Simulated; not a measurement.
Results at the PBE0-D4/def2-TZVP geometry: LUMO energy (PBE0/def2-TZVPP) -1.40 eV; size of the dipole moment (B3LYP/def2-TZVPP) 1.51 D; LUMO energy (PBE/def2-TZVPP) -2.12 eV.

Each molecule was computed in one conformer, which needn't be the lowest.

(1) Which molecule gave them?
A. `C/N=C/N[SiH3]`
B. `[NH2][AlH][SiH](F)[SiH3]`
C. `OC1CCS1`
D. `[NH]1[AlH][SiH2]1`

## Answers

(1) B. The others give `OC1CCS1`: 0.01, 0.94, -0.98; `C/N=C/N[SiH3]`: 0.50, 2.24, -0.55; `[NH]1[AlH][SiH2]1`: -1.09, 1.12, -1.85.

B3LYP here is the variant with VWN-RPA as its local correlation; programs differ in this.

Wall-clock time of a run on species here: PBE0-D4/def2-TZVP vibrational analysis, 59 s. It ran on 2 threads of Arm Neoverse V1. Shared host; development build.
